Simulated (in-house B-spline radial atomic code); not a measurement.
Ionisation energies along the 8-electron series, configuration 1s2 2s2 2p1/2(2) 2p3/2(2), as differences of self-consistent energies. Dirac energy differences include first-order Breit, QED and recoil terms. NIST's values go from ground level to ground level; the uncertainty of those that are theory runs from under 0.1 % in few-electron ions to several per cent in heavy many-electron ones. Computed with a B-spline radial code for spherical atoms: Dirac-Hartree-Fock, jj configuration that fills j = l - 1/2 first, finite nuclei.

A number in brackets counts the electrons of a j subshell.

```tsv
ion	configuration after	ionisation energy (eV)	IE/(q+1)² (eV)	-ε less Coulomb ΔSCF (eV)	Breit and QED recoil part (eV)	tabulated value (eV)	computed minus tabulated (eV)
Yb62+	[He] 2s2 2p1/2(2) 2p3/2(1)	14426.0	3.6347	2.1004	-16.647	14435	-9
Lu63+	[He] 2s2 2p1/2(2) 2p3/2(1)	14880.4	3.6329	2.1008	-17.436	14890	-10
Hf64+	[He] 2s2 2p1/2(2) 2p3/2(1)	15342.0	3.6312	2.1011	-18.249	15351	-9
Ta65+	[He] 2s2 2p1/2(2) 2p3/2(1)	15811.0	3.6297	2.1014	-19.087	15820	-9
W66+	[He] 2s2 2p1/2(2) 2p3/2(1)	16287.3	3.6283	2.1016	-19.951	16252	35
Re67+	[He] 2s2 2p1/2(2) 2p3/2(1)	16771.0	3.6269	2.1018	-20.84	16780	-9
Os68+	[He] 2s2 2p1/2(2) 2p3/2(1)	17262.0	3.6257	2.1019	-21.755	17270	-8
Ir69+	[He] 2s2 2p1/2(2) 2p3/2(1)	17760.5	3.6246	2.1019	-22.697	17770	-9
Pt70+	[He] 2s2 2p1/2(2) 2p3/2(1)	18266.4	3.6236	2.1018	-23.666	18280	-14
Au71+	[He] 2s2 2p1/2(2) 2p3/2(1)	18779.7	3.6226	2.1017	-24.663	18790	-10
Hg72+	[He] 2s2 2p1/2(2) 2p3/2(1)	19300.5	3.6218	2.1015	-25.686	19310	-9
Tl73+	[He] 2s2 2p1/2(2) 2p3/2(1)	19828.8	3.621	2.1011	-26.738	19840	-11
Pb74+	[He] 2s2 2p1/2(2) 2p3/2(1)	20364.6	3.6204	2.1007	-27.818	20380	-15
Bi75+	[He] 2s2 2p1/2(2) 2p3/2(1)	20907.9	3.6198	2.1002	-28.927	20920	-12
Po76+	[He] 2s2 2p1/2(2) 2p3/2(1)	21458.8	3.6193	2.0995	-30.064	21470	-11
At77+	[He] 2s2 2p1/2(2) 2p3/2(1)	22017.2	3.6189	2.0988	-31.232	22030	-13
Rn78+	[He] 2s2 2p1/2(2) 2p3/2(1)	22583.2	3.6185	2.0979	-32.428	22600	-17
```

Run times: 34 timed runs behind this took 0.12 to 0.41 s of wall time each (median 0.18 s), on one thread (processor not recorded).
